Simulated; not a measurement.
Species: C2H3BO2, charge 0, singlet. C2H3BO2 (ethynylboronic acid, SMILES C#CB(O)O).
B3LYP-D3(BJ)/def2-TZVP minimum from the program:
```xyz
8

B     -0.4556    -0.1895     0.0342
C      0.9646     0.4011    -0.0724
C      2.0745     0.8627    -0.1558
H      3.0543     1.2701    -0.2293
O     -0.7964    -1.0525     1.0296
H     -0.0733    -1.2415     1.6337
O     -1.4289     0.1271    -0.8625
H     -1.1354     0.7389    -1.5430
```

Atomisation energy term by term, kcal/mol (programs: the program). Open shells are spin-unrestricted; no spin-orbit coupling. Cores are frozen in correlated methods. Rows without X2C or -DK are non-relativistic. CBS(X,Y): correlation extrapolated as X^-3, Hartree-Fock from the larger set. A bracket is a step between two methods taken in the basis named. '+ core + X2C': CCSD(T) terms for core correlation (cc-pwCVTZ) and scalar relativity (cc-pVTZ-DK). For partners of very few electrons the exact lower level stands in for a higher one.

| term | basis | kcal/mol |
|---|---|---|
| Hartree-Fock | cc-pVQZ | 639.89 |
| CCSD correlation | CBS(cc-pVTZ,cc-pVQZ) | 225.75 |
| (T) | CBS(cc-pVTZ,cc-pVQZ) | 19.12 |
| CCSDT(Q) - CCSD(T) | cc-pVDZ | 1.07 |
| core correlation | cc-pwCVTZ | 4.49 |
| scalar relativity | X2C, cc-pVTZ-DK | -0.90 |
| minus zero-point energy | B3LYP-D3(BJ)/def2-TZVP, harmonic | -33.37 |
| sum: D0 |  | 856.0 |
